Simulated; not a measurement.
Charge is removed step by step from the 6s1/2 level of neutral nobelium, starting from [Rn] 5f14 7s2. All-electron calculation, Dirac Kohn-Sham, LDA (Slater exchange, Perdew-Wang correlation), spin-unpolarised, spherical densities, finite nucleus; Fermi nuclear charge, rms radius 5.9 fm (estimated from 0.836 A^(1/3) + 0.57 fm). Program: a radial shooting solver on a logarithmic mesh with Libxc functionals.

| removed (e) | E - E(0) (eV) | eigenvalue (eV) | E minus straight line (eV) |
|---|---|---|---|
| 0 | 0.000 | -63.544 | 0.000 |
| 0.25 | 16.251 | -66.490 | -1.162 |
| 0.5 | 33.257 | -69.574 | -1.570 |
| 0.75 | 51.048 | -72.775 | -1.191 |
| 1 | 69.652 | -76.076 | 0.000 |

Removing the whole electron costs 69.652 eV by Delta-SCF, against 63.544 eV from minus the eigenvalue at the starting occupation. Slater's transition state (half an electron removed) gives 69.574 eV. Integrating minus the eigenvalue over the occupation (Janak's theorem) gives 69.652 eV. The mean slope of the eigenvalue, de/dn, is 12.5 eV per electron.

Run times: 5 timed runs behind this needed 0.15 to 0.17 s of wall time each (median 0.15 s), on one thread (processor not recorded).
